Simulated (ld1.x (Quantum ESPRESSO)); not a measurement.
# Lu: TM pseudisation with PBE, scalar-relativistic reference atom.

* Element: Lu
* Generator: ld1.x (Quantum ESPRESSO) 7.5
* Type: norm-conserving Troullier–Martins (Kleinman–Bylander form)
* Functional: PBE
* Relativity: scalar-relativistic
* Frozen core: [Kr] 4d10
* Valence charge: 25
* Reference configuration: 4f13.5 5s2 5p6 5d1.5 6s2 6p0
* Partial waves: 5s (bound): rc 1.20 bohr; 5p (bound): rc 2.40 bohr; 5d (bound): rc 2.60 bohr; 4f (bound): rc 0.75 bohr
* Local potential: the f channel
* Core correction: a·sin(br)/r model core inside 0.50 bohr

Occupied shells without a wave of their own: 6s. They enter only through the test configuration that unscreens the potential, and ld1.x also counts them in the model core charge.

All-electron outer shells of the reference configuration (PBE, scalar-relativistic, ld1.x):

| shell | level (eV) | outermost node (bohr) | outermost maximum (bohr) |
| --- | --- | --- | --- |
| 4p | -362.29 | 0.25 | 0.47 |
| 4d | -195.90 | 0.23 | 0.48 |
| 5s | -63.14 | 0.57 | 1.04 |
| 5p | -33.30 | 0.61 | 1.19 |
| 4f | -13.13 | – | 0.47 |
| 6s | -4.86 | 1.40 | 3.00 |
| 5d | -2.28 | 0.68 | 1.75 |
| 6p | -1.38 | 1.71 | 4.16 |

Calculated quality:

```
Ghost test               : ghost states, extra bound levels that the all-electron valence spectrum of the same l lacks: s at -1707.7 eV, p at -921.2 eV, d at -438.4 eV, s at -234.4 eV (other channels not judged); a true bound ghost makes a file unfit for plane-wave use (spherical-Bessel basis up to 400 Ry, 20 bohr box)
Largest excitation error : -1029 meV (all-electron minus pseudo) for 4f14 5s2 5p6 5d0 6s0 6p0, out of 7 test configurations
```

A Bessel basis up to 400 Ry misses an occupied level by 0.08 Ry, so cutoffs were not judged. Note: ghost states, extra bound levels that the all-electron valence spectrum of the same l lacks: s at -1707.7 eV, p at -921.2 eV, d at -438.4 eV, s at -234.4 eV (other channels not judged). ld1.x takes every shell without a wave as core, so the model core holds the 6s electrons as well and exchange and correlation see them twice. This cancels in the reference configuration, but the file is broken for other ones, and its errors say nothing about a proper core correction.

Generation and tests took about 2.1 s on one core of a shared server CPU.
